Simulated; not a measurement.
## Energy profile

The step: C₂H₁₂N₂Si₂ (CN[SiH]([SiH3])NC) → CH₇NSi₂ ([CH3][N][SiH][SiH3]) + CH₅N ([CH3][NH2]) (still joined by a long Si–N bond); bonds formed: N2–H6; bonds broken: N4–H6; bonds weakened to dative contacts: Si1–N2 (atoms numbered as in the saddle structure below).

| atom | x (Å) | y (Å) | z (Å) |
| --- | --- | --- | --- |
| Si1 | -0.5216 | -0.3910 | -0.0435 |
| N2 | 0.9075 | 0.2865 | -1.0255 |
| C3 | 0.7386 | 0.7139 | -2.4121 |
| N4 | -0.3805 | 0.9961 | 0.8421 |
| C5 | -0.9935 | 1.5883 | 1.9890 |
| H6 | 0.6757 | 1.0969 | -0.1800 |
| H7 | -1.5959 | -0.6080 | -1.0725 |
| Si8 | 0.0872 | -2.4813 | 0.8600 |
| H9 | 1.7973 | -0.1755 | -0.8733 |
| H10 | 0.6937 | -0.1379 | -3.0932 |
| H11 | -0.1969 | 1.2685 | -2.4924 |
| H12 | 1.5580 | 1.3680 | -2.7161 |
| H13 | -1.0247 | 0.9203 | 2.8624 |
| H14 | -2.0254 | 1.9213 | 1.8070 |
| H15 | -0.4316 | 2.4763 | 2.3010 |
| H16 | -0.7132 | -2.7715 | 2.0816 |
| H17 | 1.5267 | -2.4546 | 1.2554 |
| H18 | -0.1011 | -3.6164 | -0.0900 |

Electronic energies by CCSD(T) at an estimated basis limit (MP2 extrapolated from triple and quadruple zeta, plus CCSD(T) − MP2 in triple zeta), on PBE0-D4/def2-TZVP structures; C2H12N2Si2, closed shell; no counterpoise correction. Computed with an electronic-structure code (basis: def2-TZVPP and def2-QZVPP); correlated methods freeze the cores. Extrapolation: Hartree–Fock as exp(−7.88 √X), correlation as X^−2.97.

(1) Give the profile in kcal/mol, counted from the start structure. (An estimate is asked for; the value comes from the calculation.)

The T1 diagnostic stays at or below 0.017. The restricted Hartree–Fock reference is unstable towards an unrestricted one at one or more of these structures.

## Answers

(1) The calculation gives:
| point | kcal/mol |
| --- | --- |
| start structure | 0.00 |
| saddle | 49.91 |
| end structure | 44.10 |
| separated: CH7NSi2 (linked as [CH3][N][SiH][SiH3]; Si1, N4, C5, H7, Si8, H13, H14, H15, H16, H17, H18; singlet) + CH5N (linked as [CH3][NH2]; N2, C3, H6, H9, H10, H11, H12; singlet) | 63.67 |

For scale, one of the runs: CCSD(T)/def2-TZVPP, 376 basis functions, launched by `dft run in.yaml --threads 2 --pin off --events-out ev --progress --plain --max-ram 32768MiB --backend cuda --devices 0, --max-vram 18GiB`. Hardware: 2 CPU threads of an AMD EPYC 7R13 and a share of one NVIDIA H100, shared host. Wall time 38 s; peak host memory 0.93 GiB.
